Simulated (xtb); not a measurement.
Ge(H)(Me)2(OH) (C2H8GeO), SMILES [GeH]([CH3])([OH])[CH3]. All values are semi-empirical tight-binding results from xtb (GFN2-xTB unless named), good for trends rather than for accurate numbers. Geometry optimised at GFN2-xTB. The structure was generated by enumeration, and PubChem lists no compound with its InChIKey, so it may never have been made. One conformer was computed; it need not be the lowest.

For metal compounds this method's bond lengths and energies can be far off.

Computed properties:
* **point group as xtb finds it**: Cs
* **orbital gap**: 8.37 eV
* **zero-point energy**: 57.3 kcal/mol
* **G − E(el) at 298.15 K (modified RRHO)**: 37.4 kcal/mol
